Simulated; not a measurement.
C₇H₅FeN₂O₂²⁺, that is [FeCp(CO)2(N2)]+ with one electron fewer. Charge 2, multiplicity 2. Geometry PBE-D4/def2-SVP, that of the charge +1 singlet; atoms count from 1.

```tsv
atom	x (Å)	y (Å)	z (Å)
Fe1	0.388	-0.412	-0.069
C2	-1.667	-0.022	0.263
C3	-1.264	0.595	-0.969
C4	-0.214	1.523	-0.701
C5	0.041	1.493	0.721
C6	-0.864	0.551	1.310
H7	-2.458	-0.773	0.386
H8	-1.667	0.359	-1.964
H9	0.300	2.152	-1.440
H10	0.779	2.100	1.262
H11	-0.929	0.310	2.380
C12	0.672	-1.661	1.186
O13	0.840	-2.440	2.015
C14	2.135	-0.038	-0.246
O15	3.248	0.234	-0.341
N16	0.353	-1.625	-1.467
N17	0.307	-2.345	-2.324
```

Single mean-field runs in def2-TZVP are fitted with def2-universal-jkfit.

Q: Estimate the Mulliken populations from the PBE0/def2-TZVP orbitals of the program.

A: 
```json
{"atom": "Fe1", "charge (e)": "0.13", "spin (α − β)": "1.18", "d electrons": "6.68"}
{"atom": "C2", "charge (e)": "0.03", "spin (α − β)": "0.03", "d electrons": "–"}
{"atom": "C3", "charge (e)": "-0.01", "spin (α − β)": "-0.07", "d electrons": "–"}
{"atom": "C4", "charge (e)": "0.02", "spin (α − β)": "0.02", "d electrons": "–"}
{"atom": "C5", "charge (e)": "-0.05", "spin (α − β)": "-0.06", "d electrons": "–"}
{"atom": "C6", "charge (e)": "-0.05", "spin (α − β)": "-0.06", "d electrons": "–"}
{"atom": "H7", "charge (e)": "0.25", "spin (α − β)": "0.00", "d electrons": "–"}
{"atom": "H8", "charge (e)": "0.24", "spin (α − β)": "0.00", "d electrons": "–"}
{"atom": "H9", "charge (e)": "0.25", "spin (α − β)": "0.00", "d electrons": "–"}
{"atom": "H10", "charge (e)": "0.25", "spin (α − β)": "0.00", "d electrons": "–"}
{"atom": "H11", "charge (e)": "0.25", "spin (α − β)": "0.00", "d electrons": "–"}
{"atom": "C12", "charge (e)": "0.11", "spin (α − β)": "-0.03", "d electrons": "–"}
{"atom": "O13", "charge (e)": "0.11", "spin (α − β)": "0.01", "d electrons": "–"}
{"atom": "C14", "charge (e)": "0.10", "spin (α − β)": "-0.03", "d electrons": "–"}
{"atom": "O15", "charge (e)": "0.11", "spin (α − β)": "0.01", "d electrons": "–"}
{"atom": "N16", "charge (e)": "0.13", "spin (α − β)": "-0.09", "d electrons": "–"}
{"atom": "N17", "charge (e)": "0.14", "spin (α − β)": "0.07", "d electrons": "–"}
```
Mulliken values depend strongly on the basis.

Q: Where does the spin sit?

A: Summed by element: Fe 1.18, C -0.19, H 0.01, O 0.02, N -0.01, of 1 unpaired in all. Largest on single atoms: Fe1 1.18, N16 -0.09, N17 0.07.

Q: And the Mayer bond orders between heavy atoms (over 0.3)?

A: Fe1–C2 0.50 (2.12 Å); Fe1–C3 0.47 (2.13 Å); Fe1–C4 0.49 (2.12 Å); Fe1–C5 0.53 (2.09 Å); Fe1–C6 0.48 (2.10 Å); Fe1–C12 0.80 (1.79 Å); Fe1–C14 0.81 (1.80 Å); Fe1–N16 0.59 (1.85 Å); C2–C3 1.16 (1.44 Å); C2–C6 1.14 (1.44 Å); C3–C4 1.16 (1.43 Å); C4–C5 1.11 (1.44 Å); C5–C6 1.13 (1.43 Å); C12–O13 2.50 (1.15 Å); C14–O15 2.50 (1.15 Å); N16–N17 2.48 (1.12 Å).
